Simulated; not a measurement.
CH$_{5}$Cl$_{2}$NSn, SMILES `C[NH][SnH]([Cl])[Cl]`. Charge 0, multiplicity 1. Sn takes the def2 core potential.

```csv
atom,x (Å),y (Å),z (Å)
C1,-0.533,1.295,-0.502
N2,-0.895,-0.018,0.012
Sn3,0.544,-1.345,0.403
Cl4,1.741,-1.531,-1.567
Cl5,2.074,-0.527,1.961
H6,0.154,1.180,-1.344
H7,-0.056,1.953,0.235
H8,-1.426,1.798,-0.882
H9,-1.573,0.047,0.761
H10,-0.028,-2.852,0.923
```

Q: What are the harmonic wavenumbers in cm⁻¹ at PBE0-D4/def2-TZVP (finite differences of forces, unscaled)? (An estimate is asked.)

A: The calculation gave: 48, 96, 114, 133, 198, 260, 365, 380, 491, 541, 566, 641, 1084, 1110, 1139, 1381, 1456, 1489, 1509, 1993, 3015, 3083, 3121, 3573.

Q: Is this a minimum?

A: Yes, all 24 modes are real.

Q: Give the ideal-gas thermochemistry at 298.15 K and 1 bar (rigid rotor, harmonic oscillator; point group C1, symmetry number 1).

A: Zero-point energy 166.2 kJ/mol; H(298) − E = 190.6 kJ/mol; entropy 393.6 J/(mol·K), of which translation 176.2, rotation 121.7, vibration 95.7; G(298) − E = 73.2 kJ/mol. Modes under 100 cm⁻¹ are hindered rotations or soft bends, so the harmonic entropy is rough.

Wall-clock times of runs on this molecule (10 atoms): PBE0-D4/def2-TZVP relaxation, 28 s; PBE0-D4/def2-TZVP vibrational analysis, 2 min. They ran on 4 threads (processor not recorded). The program was a development build.
